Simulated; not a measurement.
A set of 12 reactions (redistribution), with CCSD(T)/CBS values in kJ/mol:

| reaction | ΔE |
| --- | --- |
| `F[SiH](Cl)[SiH2][SiH3]` + `CB1B[SiH2]1` → `[SiH3]B1B[SiH2]1` + `C[SiH2][SiH](F)Cl` | -6.6 |
| `[OH][Ga]([Cl])[O][SiH3]` + `[NH2][Ta]([NH2])(=[O])[F]` → `[NH2][Ga]([Cl])[O][SiH3]` + `[NH2][Ta](=[O])([OH])[F]` | -38.8 |
| `CS[SiH](O)S` + `[F][SnH3]` → `O[SiH](F)S` + `C[S][SnH3]` | -89.4 |
| `[OH][Cd][Cl]` + `F[Si](F)(F)I` → `[OH][Cd][F]` + `F[Si](F)(Cl)I` | 139.6 |
| `C[O][GeH]([F])[Cl]` + `OB(Cl)CF` → `C[O][GeH]([F])[F]` + `OB(Cl)CCl` | -57.6 |
| `OC[SiH2]F` + `O[BH][SbH2]` → `OC[SiH2][SbH2]` + `OBF` | -55.6 |
| `[CH3][AlH][Se]C` + `BB[SiH2]O` → `C[Se][AlH][OH]` + `BB[SiH2]C` | -31.7 |
| `C[S][Mg][NH2]` + `[OH][InH][F]` → `C[S][Mg][F]` + `[NH2][InH][OH]` | -71.7 |
| `N=C([SeH])[SiH2]Cl` + `CO[SiH2]Cl` → `Cl[SiH2]O[SiH2]Cl` + `CC(=N)[SeH]` | -198.7 |
| `F[SiH2]C[SiH](F)F` + `BOC(C)F` → `CC(F)[SiH2]F` + `BOC[SiH](F)F` | 110.2 |
| `N[Si](F)([SiH3])Cl` + `B[CH2][GeH2][Cl]` → `F[Si]([SiH3])(Cl)Cl` + `B[CH2][GeH2][NH2]` | 38.1 |
| `O=C[SiH2]Cl` + `[CH3][AlH][SiH3]` → `C[SiH2]C=O` + `[SiH3][AlH][Cl]` | -81.0 |

Calculated with an electronic-structure code (gas phase, PBE0-D4/def2-TZVP geometries, no zero-point term in ΔE). CBS: MP2 limit from def2 TZ/QZ plus the TZ coupled-cluster correction, frozen cores. This one scheme is used for every species. Functionals use def2-TZVPP. def2 core potentials past Kr. For Cd, Ga, Ge, I, In, Mg, Sb, Se, Sn, Ta outer-core shells are correlated without core-valence functions, which leaves a few kJ/mol of doubt a bond. Scalar relativity is left out up to krypton. One conformer a species, not always the lowest. Close contacts that the SMILES don't draw, and that count in the energies: H···B 1.34 Å in `BB[SiH2]O`.

Task: Give the mean, mean absolute and largest difference (level minus CCSD(T)/CBS, kJ/mol) for: PBE-D4, r2SCAN-D4, ωB97M-V, B2PLYP, PBE, r2SCAN, PBE0, MP2/def2-TZVPP, SCS-MP2/def2-TZVPP, CCSD/def2-TZVPP, SCS-MP2/def2-QZVPP, HF/CBS(def2), MP2/CBS(def2), CCSD/CBS(def2). (An estimate is asked.)

Result: the program gave:
```json
{"level": "PBE-D4", "mean": "2.9", "mean absolute": "10.5", "largest": "-20.8"}
{"level": "r2SCAN-D4", "mean": "2.1", "mean absolute": "4.2", "largest": "10.9"}
{"level": "ωB97M-V", "mean": "1.5", "mean absolute": "2.5", "largest": "6.0"}
{"level": "B2PLYP", "mean": "0.2", "mean absolute": "3.3", "largest": "-14.2"}
{"level": "PBE", "mean": "3.3", "mean absolute": "9.7", "largest": "19.0"}
{"level": "r2SCAN", "mean": "2.2", "mean absolute": "4.0", "largest": "11.0"}
{"level": "PBE0", "mean": "2.7", "mean absolute": "5.0", "largest": "11.9"}
{"level": "MP2/def2-TZVPP", "mean": "-0.6", "mean absolute": "4.0", "largest": "8.5"}
{"level": "SCS-MP2/def2-TZVPP", "mean": "-0.9", "mean absolute": "2.9", "largest": "-8.8"}
{"level": "CCSD/def2-TZVPP", "mean": "-0.3", "mean absolute": "4.0", "largest": "-17.1"}
{"level": "SCS-MP2/def2-QZVPP", "mean": "-1.2", "mean absolute": "2.8", "largest": "-7.0"}
{"level": "HF/CBS(def2)", "mean": "-2.1", "mean absolute": "16.2", "largest": "-75.5"}
{"level": "MP2/CBS(def2)", "mean": "-1.0", "mean absolute": "4.2", "largest": "13.5"}
{"level": "CCSD/CBS(def2)", "mean": "-0.7", "mean absolute": "2.8", "largest": "-12.1"}
```

The largest T1 diagnostic in the set is 0.020, for `[NH2][Ta](=[O])([OH])[F]` (customary mark 0.02).

CCSD(T)/CBS is a level of theory with its own doubt, and the functionals carry their triple-zeta basis error, so these figures describe this set and don't rank the functionals.

Wall-clock times of runs on species here (4 to 12 atoms): PBE-D4/def2-TZVPP single point (48 runs), 1 to 6.5 s each on 2 to 4 threads; r2SCAN-D4/def2-TZVPP single point (48 runs), 1.6 to 13 s each on 2 to 4 threads; wB97M-V/def2-TZVPP single point (48 runs), 3.7 to 28 s each on 2 to 4 threads; CCSD(T)/def2-QZVPP single point (4 runs), 6 to 80 s each on 2 threads, plus one NVIDIA H100 GPU for 3 of the runs; PBE0-D4/def2-TZVP relaxation (47 runs), 4.6 s to 1.9 min each on 2 to 4 threads, plus one NVIDIA H100 GPU for 3 of the runs; PBE0-D4/def2-TZVP vibrational analysis (36 runs), 22 s to 11 min each on 2 to 4 threads, plus one NVIDIA H100 GPU for 2 of the runs. They ran on various AMD EPYC, Arm Neoverse and Intel Xeon processors (where recorded). Some hosts and some GPUs were shared, so the times are rough. The program was a development build.
